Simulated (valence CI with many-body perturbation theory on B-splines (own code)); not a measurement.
Values are calculated unless marked as measured or tabulated.
**Hyperfine factors and g values of Cn³⁹⁺**

Method: valence CI with perturbative core correlation (CI+MBPT): five valence electrons over a frozen Dirac-Fock core [Xe] 4f14, a basis of 7 s, 7 p, 8 d, 6 f, 4 g, 1 h functions for each j, with the one-electron correlation potential Σ1 (screened to all orders), the two-electron term Σ2, the three-electron term Σ3, Breit, model QED; selected single and double excitations, second order for the rest (own B-spline code, finite nucleus).

No measured spectrum was set against this ion. As an estimate, large intervals hold to a few tenths of a per cent, small ones and those within an open d or f shell to about a per cent. The list stops below the first excitations out of the core. Only levels of the ground parity were solved; by the run's estimate the other parity begins above the list, which can be wrong where configurations are misplaced. The start configuration was taken from a lighter ion of the sequence.

A/g_I is the dipole constant over the nuclear g factor μ/I (μ in nuclear magnetons, uniformly magnetised nucleus), B/Q the quadrupole constant per barn. Both hold the static response of the core; the bare values leave it out. Large factors of s and p1/2 electrons are usually good to 5 to 10 %; those of open d and f shells near neutrality can be off by tens of per cent, and small factors of p3/2, d and f electrons come from cancelling terms and can be off by a factor of two or in sign, in half-filled shells by more. B is blank for J = 1/2, where it vanishes, and for nearly pure S terms. Energies count from the lowest level.

Levels are named by their leading jj configuration (3d3/2^4 stands for four electrons in 3d with j = 3/2), which in mixed levels can hold well under half, so a name can repeat and another be missing. Letters in brackets count levels of one name in rising energy.

```tsv
Level	E (cm⁻¹)	g	A/g_I (MHz)	A/g_I bare	B/Q (MHz/b)	B/Q bare
(5d3/2^4 5d5/2) J=5/2	0	1.240	8700	12900	29600	26200
(5d3/2^3 5d5/2^2) J=5/2 [a]	282270	1.329	2060	6580	8570	7220
(5d3/2^3 5d5/2^2) J=7/2 [a]	312010	1.176	11300	14400	37400	34200
(5d3/2^3 5d5/2^2) J=3/2 [a]	316150	1.125	16600	20000	27500	25100
(5d3/2^3 5d5/2^2) J=11/2	319610	1.097	17200	19900	-7720	-8330
(5d3/2^3 5d5/2^2) J=9/2	331370	1.134	14500	17500	34500	31300
(5d3/2^3 5d5/2^2) J=5/2 [b]	340500	1.124	15400	18300	-3160	-2660
(5d3/2^3 5d5/2^2) J=7/2 [b]	350950	1.060	19800	22300	-41900	-38400
(5d3/2^3 5d5/2^2) J=1/2	351300	1.716	-20300	-11900		
(5d3/2^3 5d5/2^2) J=3/2 [b]	398060	0.810	35400	35700	-39200	-36000
(5d3/2^2 5d5/2^3) J=5/2 [a]	590860	1.348	-637	3460	1090	1010
(5d3/2^2 5d5/2^3) J=7/2 [a]	614990	1.214	8940	12300	-406	-371
(5d3/2^2 5d5/2^3) J=11/2	619910	1.099	16600	19200	166	178
(5d3/2^2 5d5/2^3) J=9/2 [a]	623060	1.147	13400	16400	-1970	-1810
(5d3/2^2 5d5/2^3) J=1/2 [a]	631840	0.420	63000	61100		
(5d3/2^2 5d5/2^3) J=13/2	636450	1.073	18500	20900	-59.0	-18.7
(5d3/2^2 5d5/2^3) J=3/2 [a]	638330	1.162	12700	15900	-134	-222
(5d3/2^2 5d5/2^3) J=5/2 [b]	640100	1.020	21900	23900	-2280	-1980
(5d3/2^2 5d5/2^3) J=9/2 [b]	657080	1.109	16100	18700	577	546
(5d3/2^2 5d5/2^3) J=7/2 [b]	661700	0.988	24200	26000	-845	-720
(5d3/2^2 5d5/2^3) J=5/2 [c]	664520	1.057	19500	21800	1630	1380
(5d3/2^2 5d5/2^3) J=3/2 [b]	664760	0.871	31900	32800	2160	2070
(5d3/2^2 5d5/2^3) J=1/2 [b]	680680	1.742	-25700	-18300		
(5d3/2^2 5d5/2^3) J=7/2 [c]	684130	1.033	21300	23400	346	274
(5d3/2^2 5d5/2^3) J=9/2 [c]	705600	1.106	16300	18900	5270	5000
(5d3/2^2 5d5/2^3) J=3/2 [c]	738780	1.184	11100	14300	-4450	-4140
(5d3/2^2 5d5/2^3) J=5/2 [d]	752260	1.181	11200	14400	4080	3890
(5d3/2 5d5/2^4) J=5/2 [a]	930440	1.267	4240	7560	-10100	-8740
(5d3/2 5d5/2^4) J=7/2 [a]	955700	1.186	10900	14100	-39500	-36200
(5d3/2 5d5/2^4) J=3/2 [a]	961050	1.034	19500	21000	-28300	-25800
(5d3/2 5d5/2^4) J=11/2	963580	1.079	17800	20100	7440	8110
(5d3/2 5d5/2^4) J=9/2	977390	1.122	15000	17600	-38100	-34700
(5d3/2 5d5/2^4) J=5/2 [b]	988250	1.113	15500	18100	5540	4960
(5d3/2 5d5/2^4) J=7/2 [b]	996160	1.029	21000	22900	45000	41300
(5d3/2 5d5/2^4) J=1/2	1008300	1.442	-12000	-9290		
(5d3/2 5d5/2^4) J=3/2 [b]	1052500	0.850	34300	35400	42600	39200
```

The calculation behind this took 4.3 min of wall time on one thread of Arm Neoverse V2. The host was shared with other jobs, which can slow a run.
